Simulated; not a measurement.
Consider the substitution at a C–C bond: `CSC(C)(C)C` + `[F][Sn][SH]` → `C[S][Sn][F]` + `CSC(C)C`.

Program: an electronic-structure code. Geometries: PBE0-D4/def2-TZVP. ΔE: electronic, gas phase. CBS: MP2 limit from def2 TZ/QZ plus the TZ coupled-cluster correction, frozen cores. Functionals use def2-TZVPP. Elements past krypton have def2 core potentials. For Sn outer-core shells are correlated without core-valence functions, which leaves a few kJ/mol of doubt a bond. Each species was taken in one conformer, which may not be the lowest.

```tsv
level	ΔE (kcal/mol)
PBE0	3.8
r2SCAN0	4.9
```

**Question.** What does CCSD(T)/CBS give? (An estimate is asked.)

**Answer.** The calculation gave: +5.7 kcal/mol. The listed levels differ from it by -1.9, -0.8 kcal/mol.

Largest T1 diagnostic among the species: 0.016.

Leaving LDA and LC-ωPBE aside and taking each functional with its dispersion term where it has one, the values, not all of them listed here, spread over 2.5 kcal/mol, from BLYP-D4 to ωB97M-V. LDA lies +3.0 kcal/mol from PBE without D4. In def2-TZVPP, CCSD(T) changes the Hartree–Fock value by +2.4 kcal/mol (the triples alone add +0.0 kcal/mol) and MP2 changes it by +3.0 kcal/mol. The D4 term adds +1.1 kcal/mol with B3LYP and +0.7 kcal/mol with PBE0; it sums over pairs of atoms, weighted by their polarisabilities, and B3LYP, whose exchange is more repulsive, gets the larger term.

B3LYP here is the variant with VWN-RPA as its local correlation; programs differ in this.

CCSD(T)/CBS has its own doubt, a few kJ/mol and more with outer-core shells, so smaller differences from it don't rank the levels.

Wall-clock times of runs on species here (4 to 18 atoms): BLYP-D4/def2-TZVPP single point (4 runs), 0.45 to 2.9 s each on 2 to 4 threads, plus one NVIDIA H100 GPU for one of the runs; PBE0-D4/def2-TZVP vibrational analysis (3 runs), 10 s to 4.4 min each on 2 to 4 threads. They ran on various AMD EPYC and Arm Neoverse processors (where recorded). Some hosts and some GPUs were shared with other jobs. The program was a development build.
